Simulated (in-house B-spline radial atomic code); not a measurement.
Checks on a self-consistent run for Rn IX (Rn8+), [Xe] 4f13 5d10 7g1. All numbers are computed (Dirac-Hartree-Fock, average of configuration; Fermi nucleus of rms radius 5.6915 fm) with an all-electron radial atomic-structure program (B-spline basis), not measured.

```csv
orbital,q,ε (Eh),<1/r>,<r²>,small-component weight
1s1/2,2,-3646.35577,109.17,0.000315311,0.10894
2s1/2,2,-674.07046,27.2392,0.00469457,0.025367
2p1/2,2,-647.59542,27.1487,0.00328701,0.025438
2p3/2,4,-546.37827,21.0709,0.0044581,0.022062
3s1/2,2,-172.15694,9.98009,0.0302998,0.0086299
3p1/2,2,-160.21891,9.87632,0.0274737,0.0085644
3p3/2,4,-137.05467,8.28689,0.033662,0.0075935
3d3/2,4,-117.88637,8.16852,0.0255741,0.0074484
3d5/2,6,-113.08041,7.82639,0.0272405,0.0071924
4s1/2,2,-46.44660,4.25538,0.142505,0.0030311
4p1/2,2,-41.14800,4.14589,0.143604,0.002935
4p3/2,4,-35.20004,3.62018,0.171361,0.0025934
4d3/2,4,-26.61203,3.42957,0.174239,0.0023839
4d5/2,6,-25.48952,3.31099,0.183534,0.0022909
5s1/2,2,-13.01786,1.81796,0.653619,0.00087273
5p1/2,2,-10.99155,1.71442,0.71994,0.00079744
5p3/2,4,-9.69050,1.53282,0.852072,0.00069355
4f5/2,5.5714,-14.29981,3.0096,0.185984,0.0019363
4f7/2,7.4286,-14.02891,2.96538,0.190871,0.0018987
5d3/2,4,-6.58406,1.32713,1.10168,0.00054207
5d5/2,6,-6.39051,1.28433,1.16196,0.00051511
7g7/2,0.44444,-0.85045,0.202075,51.8697,2.7101e-05
7g9/2,0.55556,-0.85087,0.202226,51.8102,2.7148e-05
```

Electron-electron repulsion V_ee = 8179.4139 hartree.

Task: What total energy follows from the eigenvalues?

Result: The eigenvalues count the repulsion twice, so E = Σqε - V_ee = -15396.125 - 8179.414 = -23575.539 hartree; the run printed -23575.539.

Task: Does the Dirac virial theorem hold?

Result: For a point nucleus E = -2c²Σq·w, with w the small-component weight. Here Σq·w = 0.62733 and c = 137.0360, so the ratio E/(-2c²Σq·w) is 1.000607; the finite nucleus accounts for the departure from 1.

Task: What diamagnetic shielding (Lamb formula) and susceptibility (Langevin formula) do the radii give?

Result: σ = (α²/3)Σq<1/r> = 693.969/(3·137.036²) = 12318 ppm, and χ = -0.79199×10⁻⁶·Σq<r²> = -59.74×10⁻⁶ cm³/mol with Σq<r²> = 75.431 bohr². Both are non-relativistic formulas without the paramagnetism of open shells; for so heavy an element the full relativistic shielding is larger by tens of per cent and can be twice as large.

Run time: the calculation behind this needed 1.5 s on one thread (processor not recorded).
